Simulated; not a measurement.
One composition, many first guesses: [SH2]+. Multiplicity 2 throughout.

Method: frozen-core CCSD(T)/def2-TZVP, unrestricted as run.

|  | start | first stationary point | final structure | point group | ΔE (kcal/mol) |
|---|---|---|---|---|---|
| A | bent 150 | minimum | same bonds, bent, 93° | C2v | 0.0 |
| B | bent 90 | minimum | same bonds, bent, 93° | C2v | 0.0 |
| C | linear | saddle of order 2 (D∞h; linear; against the end: sorted bond angles differing by up to 87°) | same bonds, bent, 93° | C2v | 0.0 |
| D | bent 120 | minimum | same bonds, bent, 93° | C2v | 0.0 |

A symmetric start tends to keep its symmetry and may stop on a saddle point; such points were followed down their imaginary modes. ΔE is the electronic energy of the final structure above the lowest one found. Bonds are judged by distance (1.2 times the sum of covalent radii, 1.32 for bridging hydrogen, 1.5 where pieces are held stiffly; atoms across a flat four-ring of two O, N, S or halogen bridges, and doubly bridged s-block atoms, are not joined). An optimiser finds the nearest stationary point, so a lower structure may exist.
C: Runs at its linear first point give bends that are not degenerate, as for one component of a Π or Δ state.
